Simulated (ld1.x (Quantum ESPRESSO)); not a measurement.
## Cutoff test, Li, ultrasoft

- Element: Li
- Generator: ld1.x (Quantum ESPRESSO) 7.5
- Type: ultrasoft
- Functional: LDA (PZ)
- Relativity: scalar-relativistic
- Frozen core: none
- Valence charge: 3
- Reference configuration: 1s2 2s0 2p1
- Partial waves: 1s (bound): rcut 0.90, rcutus 0.95 bohr; 2s (bound, empty): rcut 0.90, rcutus 0.95 bohr; 2p (bound): rcut 3.55, rcutus 4.55 bohr; 2p channel at 1.35 Ry: rcut 3.55, rcutus 4.55 bohr; 3d channel at 0.05 Ry: rcut 4.20, rcutus 5.05 bohr; 3d channel at 2.2 Ry: rcut 4.20, rcutus 5.05 bohr
- Local potential: all-electron potential smoothed inside 4.05 bohr (lloc = -1)
- Core correction: none
- Augmentation charge: PSQ, radius 0.80 bohr

The pseudo-atom Hamiltonian at the reference potential is diagonalised in spherical Bessel functions j_l(qr) that vanish at 20 bohr, with q² up to the cutoff. All-electron valence levels (Ry): 1s -3.8619, 2s -0.2458, 2p -0.1163.

**Question.** How do the lowest levels (Ry) of each channel move with the cutoff, and are there ghosts?

**Answer.**

```
cutoff (Ry)     s #1     s #2     p #1    d #1    f #1    f #2  Σ f·Δε (mRy)
          8  -2.4827  -0.1435  -0.1163  0.0190  0.0792  0.1982        2758.4
         12  -3.0143  -0.1682  -0.1163  0.0190  0.0792  0.1982        1695.2
         15  -3.2308  -0.1802  -0.1163  0.0190  0.0792  0.1982        1262.2
         21  -3.5984  -0.2054  -0.1163  0.0190  0.0792  0.1982         526.9
         25  -3.6863  -0.2134  -0.1163  0.0190  0.0792  0.1982         351.1
         35  -3.8207  -0.2306  -0.1163  0.0190  0.0792  0.1982          82.3
         45  -3.8533  -0.2388  -0.1163  0.0190  0.0792  0.1982          17.2
         50  -3.8592  -0.2417  -0.1163  0.0190  0.0792  0.1982           5.4
         60  -3.8613  -0.2440  -0.1163  0.0190  0.0792  0.1982           1.1
         70  -3.8615  -0.2451  -0.1163  0.0190  0.0792  0.1982           0.7
         90  -3.8617  -0.2457  -0.1163  0.0190  0.0792  0.1982           0.5
        400  -3.8619  -0.2458  -0.1163  0.0190  0.0792  0.1982           0.0
```

Result: no extra level below or beside the all-electron valence levels (s, p, d, f tested); 10 mRy is reached at 50 Ry and 1 mRy at 70 Ry.

Test run stopped at test 4 of 6 (negative rho), 3 before it not solved.

Timing: the run behind this took 1.6 s (wall time) on one thread (processor not recorded).
